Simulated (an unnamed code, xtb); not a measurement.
One start relaxed at several levels (xtb for GFN2-xTB, else the unnamed code in def2-TZVP; correlated levels with the program's default frozen cores; the unnamed code runs restricted): AsH5, start shape: square pyramidal.

```xyz
6

As    -0.0128    -0.0271    -0.0285
H      0.4427     0.9384     0.9878
H     -0.1836     0.8328    -1.2133
H     -1.4765     0.0206     0.1378
H     -0.0314    -1.2885     0.7337
H      1.2615    -0.4762    -0.6174
```
Charge 0, spin multiplicity 1.

The start has about C4v symmetry, which a relaxation tends to keep; saddle points are then followed down their imaginary modes, and whether a run stops on one can hang on numerical noise. Bonds are judged by distance (1.2 times the sum of covalent radii, 1.32 for bridging hydrogen, 1.5 where pieces are held stiffly; atoms across a flat four-ring of two O, N, S or halogen bridges, and doubly bridged s-block atoms, are not joined).

```
level            first stationary point  lowering from it (kcal/mol)                   final structure  point group  As–H bonds (Å)  lowest mode (cm⁻¹)  rough cost (core-s, shared machine)
--------  -----------------------------  ---------------------------  --------------------------------  -----------  --------------  ------------------  -----------------------------------
GFN2-xTB  first-order saddle, 173i cm⁻¹                          1.1  same bonds, trigonal bipyramidal          D3h  1.479 to 1.629                 436                                    -
HF        first-order saddle, 484i cm⁻¹                          3.3  same bonds, trigonal bipyramidal          D3h  1.510 to 1.594                 615                                   30
r2SCAN    first-order saddle, 293i cm⁻¹                          1.6  same bonds, trigonal bipyramidal          D3h  1.529 to 1.604                 470                                   80
MP2       first-order saddle, 378i cm⁻¹                          2.3  same bonds, trigonal bipyramidal          D3h  1.515 to 1.589                 533                                   60
CCSD(T)                               …                            …  same bonds, trigonal bipyramidal          D3h               …                   …                                  600
```

Problem. Estimate the withheld CCSD(T) entries.

Solution. 
- CCSD(T), first stationary point: first-order saddle, 301i cm⁻¹
- CCSD(T), lowering from it (kcal/mol): 1.7
- CCSD(T), As–H bonds (Å): 1.526 to 1.594
- CCSD(T), lowest mode (cm⁻¹): 488
